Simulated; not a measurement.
C2H6CdSe⁺, that is CdMe(SeMe) with one electron fewer. Total charge 1; doublet. Geometry PBE-D4/def2-SVP; atoms count from 1.

```xyz
10

Cd   -0.7640    0.3670   -0.5922
C    -2.6250    0.9855    0.1964
H    -2.4399    1.8570    0.8510
H    -3.0469    0.1378    0.7673
H    -3.2742    1.2564   -0.6566
Se    1.5912   -0.4375   -1.5954
C     2.5167   -0.9677    0.0304
H     2.5671   -0.1035    0.7248
H     3.5289   -1.3116   -0.2481
H     1.9460   -1.7835    0.5225
```

In the def2 sets Cd takes a core potential; there is no spin–orbit coupling.

(1) Estimate the Mulliken populations from the PBE0/def2-TZVP orbitals of the program.

(2) Where does the spin sit?

(3) And the Mayer bond orders between heavy atoms (over 0.3)?

## Answers

(1) 
```json
{"atom": "Cd1", "charge (e)": "0.67", "spin (α − β)": "-0.01", "d electrons": "9.97"}
{"atom": "C2", "charge (e)": "-0.62", "spin (α − β)": "-0.01", "d electrons": "–"}
{"atom": "H3", "charge (e)": "0.18", "spin (α − β)": "0.00", "d electrons": "–"}
{"atom": "H4", "charge (e)": "0.18", "spin (α − β)": "0.00", "d electrons": "–"}
{"atom": "H5", "charge (e)": "0.18", "spin (α − β)": "0.00", "d electrons": "–"}
{"atom": "Se6", "charge (e)": "0.21", "spin (α − β)": "1.02", "d electrons": "–"}
{"atom": "C7", "charge (e)": "-0.41", "spin (α − β)": "-0.04", "d electrons": "–"}
{"atom": "H8", "charge (e)": "0.20", "spin (α − β)": "0.03", "d electrons": "–"}
{"atom": "H9", "charge (e)": "0.21", "spin (α − β)": "0.00", "d electrons": "–"}
{"atom": "H10", "charge (e)": "0.20", "spin (α − β)": "0.03", "d electrons": "–"}
```
Mulliken values depend strongly on the basis.

(2) Summed by element: Cd -0.01, C -0.06, H 0.05, Se 1.02, of 1 unpaired in all. Largest on single atoms: Se6 1.02, C7 -0.04, H10 0.03.

(3) Cd1–C2 0.95 (2.11 Å); Cd1–Se6 0.56 (2.68 Å); Se6–C7 1.04 (1.94 Å).
